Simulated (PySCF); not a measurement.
Isomers of C3H8N2OSi2, mass 144.018 u with the commonest isotopes. Level of theory: B3LYP/def2-SVPD in PySCF (dipole) on a GFN2-xTB geometry, gas phase. One conformer each, none proved a minimum here; rigid rotors.

Question: Order these by rotational constant C, largest first.
A. `[CH2:1]=[N:2][SiH2:3][Si@@H:4]([C:5]#[N:6])[O:7][CH3:8]` with C1–N2–Si3–Si4 -117°, N2–Si3–Si4–C5 64°, Si3–Si4–O7–C8 -175°
B. `[CH2:1]=[N:2][CH2:3][O:4][Si@H:5]([SiH3:6])[C:7]#[N:8]` with C1–N2–C3–O4 143°, N2–C3–O4–Si5 4°, C3–O4–Si5–Si6 48°
C. `[H]/[N:8]=[CH:7]\[CH2:6][O:5][Si@H:3]([C:2]#[N:1])[SiH3:4]` with C2–Si3–O5–C6 -53°, Si3–O5–C6–C7 -178°, O5–C6–C7–N8 1°

Answer: B (1008 MHz), A (665.7 MHz), C (633.5 MHz).

Question: Order these by out-of-plane moment Σ m c² = (Ia + Ib − Ic)/2, smallest first.
A. `[CH2:1]=[N:2][SiH2:3][Si@@H:4]([C:5]#[N:6])[O:7][CH3:8]` with C1–N2–Si3–Si4 -117°, N2–Si3–Si4–C5 64°, Si3–Si4–O7–C8 -175°
B. `[H]/[N:8]=[CH:7]\[CH2:6][O:5][Si@H:3]([C:2]#[N:1])[SiH3:4]` with C2–Si3–O5–C6 -53°, Si3–O5–C6–C7 -178°, O5–C6–C7–N8 1°
C. `[CH2:1]=[N:2][CH2:3][O:4][Si@H:5]([SiH3:6])[C:7]#[N:8]` with C1–N2–C3–O4 143°, N2–C3–O4–Si5 4°, C3–O4–Si5–Si6 48°

Answer: A (26.32 u·Å²), B (36.15 u·Å²), C (130.96 u·Å²).

Question: Order these by rotational constant A, smallest first.
A. `[H]/[N:8]=[CH:7]\[CH2:6][O:5][Si@H:3]([C:2]#[N:1])[SiH3:4]` with C2–Si3–O5–C6 -53°, Si3–O5–C6–C7 -178°, O5–C6–C7–N8 1°
B. `[CH2:1]=[N:2][SiH2:3][Si@@H:4]([C:5]#[N:6])[O:7][CH3:8]` with C1–N2–Si3–Si4 -117°, N2–Si3–Si4–C5 64°, Si3–Si4–O7–C8 -175°
C. `[CH2:1]=[N:2][CH2:3][O:4][Si@H:5]([SiH3:6])[C:7]#[N:8]` with C1–N2–C3–O4 143°, N2–C3–O4–Si5 4°, C3–O4–Si5–Si6 48°

Answer: C (1407 MHz), A (1657 MHz), B (2058 MHz).

| SMILES | point group | Ia (u·Å²) | Ib (u·Å²) | Ic (u·Å²) | κ | μa (D) | μb (D) | μc (D) |
| --- | --- | --- | --- | --- | --- | --- | --- | --- |
| [H]/N=C\CO[Si@@H]([SiH3])C#N | C1 | 304.96 | 565.06 | 797.72 | -0.49 | 0.23 | 1.27 | 2.31 |
| C=NCO[Si@H]([SiH3])C#N | C1 | 359.23 | 403.88 | 501.20 | 0.22 | 2.69 | 3.13 | 0.23 |
| C=N[SiH2][Si@@H](C#N)OC | C1 | 245.51 | 566.27 | 759.14 | -0.67 | 0.43 | 2.53 | 0.09 |

Timing: 3 timed runs behind this (TDDFT B3LYP/def2-SVPD; inputs of 16 atoms) needed 66 to 91 s of wall time each, on one thread of Arm Neoverse N1 or Arm Neoverse V1. The hosts were shared with other jobs.
